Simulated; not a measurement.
Calculated with an electronic-structure code (gas phase, PBE0-D4/def2-TZVP geometries, no zero-point term in ΔE). CCSD(T)/CBS is the MP2 limit (def2-TZVPP, def2-QZVPP) plus CCSD(T) − MP2 in def2-TZVPP, frozen cores. def2 core potentials past Kr. For In, Zr outer-core shells are correlated without core-valence functions, which leaves a few kJ/mol of doubt a bond. Each species was taken in one conformer, which may not be the lowest.

Reaction (redistribution): `[CH3][Zr]([OH])([F])[F]` + `C[O][In]([NH2])[SH]` → `[OH][Zr]([F])([F])[SH]` + `C[O][In]([CH3])[NH2]`

```csv
species,CCSD(T)/def2-TZVPP energy (Eh)
`[CH3][Zr]([OH])([F])[F]`,-362.18972
`C[O][In]([NH2])[SH]`,-758.71176
`[OH][Zr]([F])([F])[SH]`,-720.73501
`C[O][In]([CH3])[NH2]`,-400.17993
```

(1) Work out ΔE.

Largest T1 diagnostic among the species: 0.017.

Results:

(1) ΔE = (-720.73501) + (-400.17993) − (-362.18972) − (-758.71176) = -0.01346 Eh = -8.4 kcal/mol. CCSD(T)/CBS gives -7.5 kcal/mol.

Leaving LDA and LC-ωPBE aside and taking each functional with its dispersion term where it has one, the values, not all of them listed here, spread over 1.1 kcal/mol, from B2PLYP to B97M-V. LDA lies −0.9 kcal/mol from PBE without D4. In def2-TZVPP, CCSD(T) changes the Hartree–Fock value by −2.3 kcal/mol (the triples alone add −0.6 kcal/mol) and MP2 changes it by −3.1 kcal/mol.

Wall times of runs on species here: PBE0-D4/def2-TZVP vibrational analysis (4 runs), 58 s to 6.7 min each. They ran on 2 to 4 threads of AMD EPYC 7R13 or Intel Xeon 6975P-C (where recorded), plus one NVIDIA H100 GPU for 2 of the runs. Some shared hosts and GPUs; development build.
